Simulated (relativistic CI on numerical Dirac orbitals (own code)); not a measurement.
**Level scheme of Cf⁹⁴⁺**

Method of calculation: Dirac-Coulomb-Breit CI, orbitals from a KLI potential per configuration, model QED, unscaled Slater integrals (own radial code, finite nucleus).

Configurations in the expansion (outside the closed core 1s2): 2s2, 2s 2p, 2p2, 2p 3s, 2p 3p, 2s 3s, 2s 3p, 2s 3d, 2s 4s, 2s 4p, 2s 4d, 2s 4f, 3s2, 3s 3p, 3p2. Levels of other configurations are missing.

```
No.  Configuration  Term  J   E (Ry)    %  Next component (%)
  1            2s2    1S  0     0.00   99            1 2p2 3P
  2          2s 2p   3P°  0    21.59  100                    
  3          2s 2p   3P°  1    24.62   68              32 1P°
  4            2p2    3P  0    58.81   66               32 1S
  5          2s 2p   3P°  2   437.13  100                    
  6          2s 2p   1P°  1   447.08   68              32 3P°
  7            2p2    3P  1   469.13  100                    
  8            2p2    1D  2   470.20   66               34 3P
  9            2p2    3P  2   886.81   66               34 1D
 10            2p2    1S  0   894.26   67               33 3P
 11          2s 3s    3S  1  1604.87  100                    
 12          2s 3s    1S  0  1609.23   99                    
 13          2s 3p   3P°  1  1614.17   66              33 1P°
 14          2s 3p   3P°  0  1614.49  100                    
 15          2p 3s   3P°  0  1630.63  100                    
 16          2p 3s   3P°  1  1630.87   66              33 1P°
 17          2p 3p    3D  1  1635.85   74               22 1P
 18          2p 3p    3P  0  1642.92   67               33 1S
 19          2s 3p   3P°  2  1737.81  100                    
 20          2s 3p   1P°  1  1738.60   67              33 3P°
 21          2s 3d    3D  1  1741.01  100                    
 22          2s 3d    3D  2  1741.32   63               36 1D
 23          2p 3p    3D  2  1762.08   50               32 1D
 24          2p 3p    3P  1  1762.31   49               30 3S
 25          2s 3d    3D  3  1770.15  100                    
 26          2s 3d    1D  2  1771.95   62               36 3D
 27          2p 3s   3P°  2  2050.50  100                    
 28          2p 3s   1P°  1  2051.56   67              33 3P°
 29          2p 3p    3D  2  2058.49   49               33 1D
 30          2p 3p    3P  1  2058.54   51               29 3S
 31          2s 4s    3S  1  2145.01  100                    
 32          2s 4s    1S  0  2146.46  100                    
 33          2s 4p   3P°  1  2148.62   67              33 1P°
 34          2s 4p   3P°  0  2148.70  100                    
 35          2p 3p    3D  3  2180.46  100                    
 36          2p 3p    1P  1  2180.63   55               37 3S
 37          2p 3p    3P  2  2183.97   66               34 1D
 38          2p 3p    1S  0  2187.28   67               33 3P
 39          2s 4p   3P°  2  2199.90  100                    
 40          2s 4p   1P°  1  2200.17   67              33 3P°
 41          2s 4d    3D  1  2201.15  100                    
 42          2s 4d    3D  2  2201.29   63               37 1D
 43          2s 4d    3D  3  2213.61  100                    
 44          2s 4d    1D  2  2214.23   63               37 3D
 45          2s 4f   3F°  3  2214.36   58              42 1F°
```

Energies count from the lowest computed level; ° marks odd parity.

The mean weight of the leading LS term, summed over parents, in these 45 levels is 79 %, and that of the leading jj configuration (from the same eigenvectors) 100 %, so jj coupling describes them better and the LS labels are nominal.

At this charge energies of transitions that change n are usually good to better than 1 %, and those within a shell (Δn = 0) to a few per cent.

LS names give the leading component of a level, which can be under half, so a name can repeat, a term be missing and a line seem to break the LS rules.

The calculation behind this took 0.38 s of wall time on one thread (processor not recorded).
